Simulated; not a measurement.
All-electron atom: neutral actinium in [Rn] 7s2 7d1 (not the ground configuration). Calculated with a radial shooting solver on a logarithmic mesh with Libxc functionals: Dirac Kohn-Sham, PBE, spin-unpolarised, spherical densities, finite nucleus; open shells fill j = l - 1/2 first; Fermi nuclear charge, rms radius 5.6697 fm.

Unscreened Slater integrals over Kohn-Sham orbitals (eV). Large and small components are both included. Empty in this configuration: 7d5/2.

| integral | value |
|---|---|
| F0(7d3/2,7d3/2) | 2.1528 |
| F2(7d3/2,7d3/2) | 1.1881 |
| F0(7d3/2,7s1/2) | 2.6959 |
| G2(7d3/2,7s1/2) | 0.10953 |
| F0(7d3/2,6p3/2) | 2.8000 |
| F2(7d3/2,6p3/2) | 0.29283 |
| G1(7d3/2,6p3/2) | 0.17172 |
| G3(7d3/2,6p3/2) | 0.11472 |
| F0(7d3/2,6p1/2) | 2.8121 |
| G1(7d3/2,6p1/2) | 0.15370 |
| F0(7d3/2,7d5/2) | 2.1298 |
| F2(7d3/2,7d5/2) | 1.1785 |
| G2(7d3/2,7d5/2) | 1.1774 |
| G4(7d3/2,7d5/2) | 0.79543 |
| F0(7s1/2,7s1/2) | 6.1482 |
| F0(7s1/2,6p3/2) | 7.4414 |
| G1(7s1/2,6p3/2) | 0.88674 |
| F0(7s1/2,6p1/2) | 7.5590 |
| G1(7s1/2,6p1/2) | 0.56643 |
| F0(7s1/2,7d5/2) | 2.6372 |
| G2(7s1/2,7d5/2) | 0.092448 |
| F0(6p3/2,6p3/2) | 12.089 |
| F2(6p3/2,6p3/2) | 6.6115 |
| F0(6p3/2,6p1/2) | 12.762 |
| G2(6p3/2,6p1/2) | 6.6588 |
| F0(6p3/2,7d5/2) | 2.7390 |
| F2(6p3/2,7d5/2) | 0.28156 |
| G1(6p3/2,7d5/2) | 0.17005 |
| G3(6p3/2,7d5/2) | 0.11286 |
| F0(6p1/2,6p1/2) | 13.616 |
| F0(6p1/2,7d5/2) | 2.7504 |
| G3(6p1/2,7d5/2) | 0.096915 |
| F0(7d5/2,7d5/2) | 2.1080 |
| F2(7d5/2,7d5/2) | 1.1709 |
| F4(7d5/2,7d5/2) | 0.79244 |

Timing: the calculation behind this needed 0.27 s on one thread (processor not recorded).
